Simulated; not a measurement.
Reactions of C₂H₅NTe (`C[Te]C=N`).

Program: an electronic-structure code. Geometries: PBE0-D4/def2-TZVP. ΔE: electronic, gas phase. CBS: MP2 limit from def2 TZ/QZ plus the TZ coupled-cluster correction, frozen cores. This one scheme is used for every species, atoms too. Double bonds are as drawn, so ΔE can hold a change between cis and trans. DFT in def2-TZVPP. No spin–orbit coupling; open shells (•) take unrestricted orbitals. Spin–orbit coupling would lower the free atoms: a little for C; strongly for Te. Elements past krypton have def2 core potentials. Bonds to Te are less sure, by a few kJ/mol each and by 10 to 20 or more in all where they break to atoms, as the def2 sets lack core-valence functions. One conformer a species, not always the lowest.

```
                                                   reaction  r2SCAN-D4 (kJ/mol)
                        `C[Te]C=N` + BH₃ → `B[Te]C` + `C=N`                -108
      `C[Te]C=N` + `O[SiH](F)F` → `C[Te][SiH](O)F` + `N=CF`                 113
`C[Te]C=N` + `CC(=N)C[SiH3]` → `C[Te]C(C)=N` + `N=CC[SiH3]`                  -6
  `C[Te]C=N` + `F/C=C/[SiH3]` → `C[Te]/C=C/F` + `N=C[SiH3]`                  43
         `C[Te]C=N` + `O[SiH2]F` → `C[Te][SiH](O)F` + `C=N`                 -70
                        `C[Te]C=N` → 2 C• + 5 H• + N• + Te•                3178
          `C[Te]C=N` + `C=C(F)CF` → `C=C(F)[Te]C` + `N=CCF`                  10
                `C[Te]C=N` + `C=CF` → `C=C(F)[Te]C` + `C=N`                  19
```

Give the CCSD(T)/CBS values in the same order. (Best estimate.)

The program gave: -111, 126, -5, 30, -74, 3191, 4, 12 kJ/mol.

Largest T1 diagnostic: 0.015, for `B[Te]C`.

Wall-clock times of runs on species here (4 to 14 atoms): PBE0-D4/def2-TZVPP single point (18 runs), 0.45 to 19 s each on 2 to 4 threads; r2SCAN-D4/def2-TZVPP single point (18 runs), 0.9 to 23 s each on 2 to 4 threads; PBE0-D4/def2-TZVP vibrational analysis (12 runs), 3.5 s to 2.5 min each on 2 threads; CCSD(T)/def2-TZVPP single point (18 runs), 0.85 s to 16 min each on 2 to 4 threads. They ran on various AMD EPYC, Arm Neoverse and Intel Xeon processors (where recorded). Some hosts were shared, and the program was a development build.
